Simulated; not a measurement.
All-electron atom: Fe4+ in [Ne] 3s2 3p5 3d4 4d1 (not the ground configuration). Method: Dirac Kohn-Sham, LDA (Slater exchange, Perdew-Wang correlation), spin-unpolarised, spherical densities, finite nucleus; open shells fill j = l - 1/2 first; Fermi nuclear charge, rms radius 3.7377 fm; computed with a radial shooting solver on a logarithmic mesh with Libxc functionals.

Unscreened Slater integrals over Kohn-Sham orbitals (hartree). Large and small components are both included. Empty in this configuration: 3d5/2.

\begin{tabular}{lr}
integral & value \\ \hline
F0(4d3/2,4d3/2) & 0.33023 \\
F2(4d3/2,4d3/2) & 0.17195 \\
F0(4d3/2,3d3/2) & 0.43657 \\
F2(4d3/2,3d3/2) & 0.096599 \\
G0(4d3/2,3d3/2) & 0.037167 \\
G2(4d3/2,3d3/2) & 0.040595 \\
F0(4d3/2,3p3/2) & 0.43865 \\
F2(4d3/2,3p3/2) & 0.089075 \\
G1(4d3/2,3p3/2) & 0.031846 \\
G3(4d3/2,3p3/2) & 0.027107 \\
F0(4d3/2,3p1/2) & 0.43923 \\
G1(4d3/2,3p1/2) & 0.032648 \\
F0(4d3/2,3d5/2) & 0.43640 \\
F2(4d3/2,3d5/2) & 0.096759 \\
G2(4d3/2,3d5/2) & 0.040535 \\
G4(4d3/2,3d5/2) & 0.030222 \\
F0(3d3/2,3d3/2) & 1.0481 \\
F2(3d3/2,3d3/2) & 0.50422 \\
F0(3d3/2,3p3/2) & 1.0711 \\
F2(3d3/2,3p3/2) & 0.51866 \\
G1(3d3/2,3p3/2) & 0.63343 \\
G3(3d3/2,3p3/2) & 0.39158 \\
F0(3d3/2,3p1/2) & 1.0762 \\
G1(3d3/2,3p1/2) & 0.63828 \\
F0(3d3/2,3d5/2) & 1.0466 \\
F2(3d3/2,3d5/2) & 0.50362 \\
G2(3d3/2,3d5/2) & 0.50316 \\
G4(3d3/2,3d5/2) & 0.31710 \\
F0(3p3/2,3p3/2) & 1.1041 \\
F2(3p3/2,3p3/2) & 0.55563 \\
F0(3p3/2,3p1/2) & 1.1094 \\
G2(3p3/2,3p1/2) & 0.55772 \\
F0(3p3/2,3d5/2) & 1.0696 \\
F2(3p3/2,3d5/2) & 0.51815 \\
G1(3p3/2,3d5/2) & 0.63326 \\
G3(3p3/2,3d5/2) & 0.39145 \\
F0(3p1/2,3p1/2) & 1.1147 \\
F0(3p1/2,3d5/2) & 1.0746 \\
G3(3p1/2,3d5/2) & 0.39362 \\
F0(3d5/2,3d5/2) & 1.0451 \\
F2(3d5/2,3d5/2) & 0.50302 \\
F4(3d5/2,3d5/2) & 0.31702 \\
\end{tabular}

Run time: the run behind this needed 0.09 s on one thread (processor not recorded).
